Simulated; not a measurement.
Neutral moscovium, configuration [Rn] 5f14 6d10 7s2 7p3 (a chosen configuration; the ground configuration is not known).

Method: scalar-relativistic Kohn-Sham, RPBE, spin-polarised, spherical densities, finite nucleus; open shells are filled with parallel spins first (spin-orbit coupling, left out, can overturn this in heavy ions); Fermi nuclear charge, rms radius 6.1 fm (estimated from 0.836 A^(1/3) + 0.57 fm); computed with a radial shooting solver on a logarithmic mesh with Libxc functionals.

Energy parts (hartree):
| part | energy |
|---|---|
| total | -50428.0465 |
| kinetic | 68436.9981 |
| electron-nucleus | -135899.5461 |
| Hartree | 17754.6723 |
| exchange-correlation | -720.1708 |

Orbitals (lengths in bohr, moments of r in powers of bohr; r(max) is where P^2 peaks; r(90%) holds 90 % of the orbital's charge):
orbital  occ.  eigenvalue (hartree)    r(max)  r(90%)
1s up       1             -7601.918  0.004876  0.0179
1s down     1             -7601.917  0.004876  0.0179
2s up       1             -1569.058   0.03246  0.0621
2s down     1             -1569.057   0.03246  0.0621
2p up       3             -1154.594   0.03070  0.0662
2p down     3             -1154.593   0.03070  0.0662
3s up       1             -423.5018   0.09458   0.152
3s down     1             -423.5013   0.09458   0.152
3p up       3             -313.3781    0.1042   0.170
3p down     3             -313.3776    0.1042   0.170
3d up       5             -250.3133   0.08664   0.162
3d down     5             -250.3130   0.08664   0.162
4s up       1             -122.7951    0.2100   0.313
4s down     1             -122.7945    0.2100   0.313
4p up       3             -87.21424    0.2376   0.357
4p down     3             -87.21366    0.2376   0.357
4d up       5             -63.25145    0.2407   0.377
4d down     5             -63.25085    0.2407   0.377
4f up       7             -41.51935    0.2023   0.368
4f down     7             -41.51878    0.2023   0.368
5s up       1             -32.84820    0.4171   0.603
5s down     1             -32.84711    0.4171   0.603
5p up       3             -20.93136    0.4819   0.707
5p down     3             -20.93040    0.4819   0.707
5d up       5             -12.11114    0.5290   0.808
5d down     5             -12.10987    0.5290   0.808
6s up       1              -6.47311    0.8169    1.21
6s down     1              -6.47021    0.8169    1.21
5f up       7              -4.10463    0.5767   0.980
5f down     7              -4.10286    0.5767   0.980
6p up       3              -3.14571    0.9941    1.53
6p down     3              -3.14390    0.9944    1.53
6d up       5              -0.79412     1.254    2.19
6d down     5              -0.78204     1.251    2.15
7s up       1              -0.68727     1.817    2.99
7s down     1              -0.64496     1.794    2.94
7p up       3              -0.17457     2.665    4.84
7p down     0              -0.11251     2.658    4.95

The highest occupied level is 7p up at -4.750 eV. The electron density at the nucleus is 5.39e+07 e/bohr^3 (large components only). The spin density at the nucleus is -191.1 e/bohr^3 (1s -5.1, 2s 2.5, 3s 1.3, 4s 0.2, 5s 1.5, 6s 4.7, 7s -196.5). Summed over all electrons, <r^2> = 94.81 bohr^2, which gives a Langevin (diamagnetic) susceptibility term of -75.1 x 10^-6 cm^3/mol. The density falls to 0.001 e/bohr^3 at r = 4.87 bohr. Spin moment in Bohr magnetons: 3.

The run behind this took 0.35 s (wall time) on one thread (processor not recorded).
